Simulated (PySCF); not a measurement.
Computed spin Hamiltonian

Species: C₇H₉O (doublet state).
SMILES with atom numbers: `[CH3:1][C:2]1=[CH:3][C:4]([OH:5])=[CH:6][CH:7][CH2:8]1` (hydrogens: H9, H10, H11 on C1; H12 on C3; H13 on O5; H14 on C6; H15 on C7; H16, H17 on C8)

Structure used (GFN2-xTB), in Å, numbered top down from 1:
```
atom  x, y, z in Å
C1    -2.0576   -1.2008   -0.2624
C2    -0.7769   -0.4516   -0.0987
C3     0.4312   -1.0210   -0.3304
C4     1.6338   -0.3053   -0.1731
O5     2.8080   -0.9569   -0.4255
C6     1.5975    1.0395    0.2328
C7     0.4207    1.6649    0.4789
C8    -0.8955    0.9773    0.3393
H9    -1.8743   -2.2236   -0.5795
H10   -2.6125   -1.2209    0.6771
H11   -2.6942   -0.7143   -1.0034
H12    0.5046   -2.0511   -0.6458
H13    3.5455   -0.3534   -0.2778
H14    2.5321    1.5760    0.3472
H15    0.4023    2.6986    0.7892
H16   -1.5294    1.5300   -0.3740
H17   -1.4423    1.0248    1.2960
```

The hyperfine couplings belong to this conformer and change with its torsions.

Theory: UKS B3LYP, pcH-1 on C H O, non-relativistic, mean-field spin-orbit, GIAO (PySCF 2.14.0). One conformer (not necessarily the lowest) at the GFN2-xTB geometry, without solvent, vibrations or thermal averaging. The geometry wasn't refined by DFT: couplings that depend on bond lengths, twists or pyramidal angles can differ widely from those at the functional's own minimum. The SCF solution wasn't tested for stability. ⟨S²⟩ is 0.781 where a pure state has 0.75.

```json
{
 "g1, g2, g3": "2.00212, 2.00308, 2.00366",
 "g_iso": "2.00295",
 "Form of g": "rhombic: the two nearest values differ by 38 % of g3 − g1",
 "⟨S²⟩": "0.7812 (exact 0.7500)",
 "α and β electrons": "30, 29",
 "HOMO–LUMO gap, α and β orbitals": "3.75, 5.27 eV",
 "Total energy": "-347.36219 Eh",
 "Basis functions": "290"
}
```

Isotropic coupling and dipolar principal values T1 to T3, in mT (MHz turned into mT with g_iso):

```
atom  isotope  a_iso     T1     T2    T3  Mulliken spin population
  C1      13C  -0.50  -0.02  -0.01  0.03                     -0.03
  C2      13C   1.26  -1.11  -1.04  2.15                      0.37
  C3      13C  -1.25  -0.78   0.34  0.44                     -0.19
  C4      13C   1.67  -1.52  -1.48  3.00                      0.47
  O5      17O  -0.45  -1.44   0.69  0.75                      0.08
  C6      13C  -1.31  -0.79   0.34  0.45                     -0.20
  C7      13C   1.39  -1.27  -1.19  2.46                      0.44
  C8      13C  -1.16  -0.02   0.01  0.02                     -0.08
  H9       1H   0.04  -0.08  -0.06  0.14                      0.00
 H10       1H   1.21  -0.08  -0.06  0.14                      0.02
 H11       1H   1.21  -0.08  -0.06  0.14                      0.02
 H12       1H   0.31  -0.14  -0.04  0.18                      0.01
 H13       1H  -0.26  -0.28  -0.19  0.47                      0.00
 H14       1H   0.31  -0.14  -0.03  0.18                      0.01
 H15       1H  -1.04  -0.60  -0.03  0.63                     -0.02
 H16       1H   4.81  -0.12   0.00  0.12                      0.06
 H17       1H   4.84  -0.12   0.00  0.12                      0.06
```

The largest Mulliken spin populations are on C4 (+0.47), C7 (+0.44), C2 (+0.37) and C6 (-0.20). Three atoms exceed +0.15. The positive populations add up to 1.52 and the negative ones to -0.52, together 2S = 1.

The SMILES `CC1=CC(O)=C[CH]C1` draws the unpaired electron on C7, whose computed spin population is only +0.44.

Axes: g2 points within 14° of the C4–O5 bond and g3 points within 15° of the C3–C4 bond.

Under fast tumbling the dipolar parts average out, and these isotropic splittings remain: 2 × 1H (H16/H17, I = 1/2, 3 lines) with 4.83 mT, 1 × 1H (H15, I = 1/2, 2 lines) with 1.04 mT, 3 × 1H (H9/H10/H11, I = 1/2, 4 lines) with 0.82 mT, 1 × 1H (H12, I = 1/2, 2 lines) with 0.31 mT, 1 × 1H (H14, I = 1/2, 2 lines) with 0.31 mT and 1 × 1H (H13, I = 1/2, 2 lines) with 0.26 mT.

Means are taken over nuclei equivalent by connectivity, which assumes that they swap fast. The three 1H nuclei of mean +23.0 MHz run from 1.0 to 34.0 MHz in the frozen geometry.

The 17O coupling of O5 (-12.5 MHz) shows only in satellite lines or after enrichment, since that isotope makes up about 0.038 % of natural oxygen.

The 13C coupling of C4 (46.9 MHz) shows only in satellite lines or after enrichment, since that isotope makes up about 1.07 % of natural carbon.

The spin density at the nucleus, in bohr⁻³, is negative for C6 (-0.0326), C3 (-0.0311) and C8 (-0.0289), for instance. A restricted open-shell determinant has no negative spin density anywhere; here it arises because α and β orbitals differ (spin polarisation).

The run took 75 s wall (grids of density and orbitals included) on one thread, Arm Neoverse V2 (aarch64), shared host with 96 logical CPUs at a one-minute load of 48, and the process peaked at 0.97 GiB of memory.
